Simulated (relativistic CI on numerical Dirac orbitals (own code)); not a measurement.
**Radial parameters of Fm48+**

Method of calculation: Dirac-Coulomb-Breit CI, separate exchange-only KLI orbitals for each configuration, a model potential for QED, unscaled Slater integrals (own radial code, finite nucleus).

Slater integrals F^k, G^k are unscaled and averaged over j, outside the closed core [Ar] 3d10 4p6 4d10; ζ comes from projecting the Hamiltonian with its Breit term on Σ l·s of the shell.

- 4s²4f⁶: F^2(4f,4f) = 391030, F^4(4f,4f) = 256310, F^6(4f,4f) = 187920, ζ(4f) = 51681 cm⁻¹; <r>(4f) = 0.2717, <r^2>(4f) = 0.0839 (bohr units).
- 4s²4f⁵5s: F^2(4f,4f) = 393440, F^4(4f,4f) = 257990, F^6(4f,4f) = 189180, ζ(4f) = 52419, G^3(4f,5s) = 52060 cm⁻¹; <r>(4f) = 0.2703, <r^2>(4f) = 0.083, <r>(5s) = 0.4816, <r^2>(5s) = 0.2593 (bohr units).
- 4s²4f⁵5p: F^2(4f,4f) = 393640, F^4(4f,4f) = 258130, F^6(4f,4f) = 189290, ζ(4f) = 52497, F^2(4f,5p) = 159510, G^2(4f,5p) = 45047, G^4(4f,5p) = 43862, ζ(5p) = 861780 cm⁻¹; <r>(4f) = 0.2702, <r^2>(4f) = 0.08293, <r>(5p) = 0.5134, <r^2>(5p) = 0.2961 (bohr units).

Averages of the first 5 configurations, taken without configuration mixing, which lowers the lowest level and can move excited configurations by several eV; other configurations of the list can lie among them:

```json
{"Configuration": "4s²4f⁶", "Parity": "even", "States": "3003", "Average energy above the lowest level (eV)": "92.2"}
{"Configuration": "4s²4f⁵5s", "Parity": "odd", "States": "4004", "Average energy above the lowest level (eV)": "546.5"}
{"Configuration": "4s²4f⁵5p", "Parity": "even", "States": "12012", "Average energy above the lowest level (eV)": "742.5"}
{"Configuration": "4s4f⁷", "Parity": "odd", "States": "6864", "Average energy above the lowest level (eV)": "1471.4"}
{"Configuration": "4s²4f⁵6s", "Parity": "odd", "States": "4004", "Average energy above the lowest level (eV)": "1315.3"}
```

Timing: the calculation behind this took 1.7 s of wall time on one thread (processor not recorded).
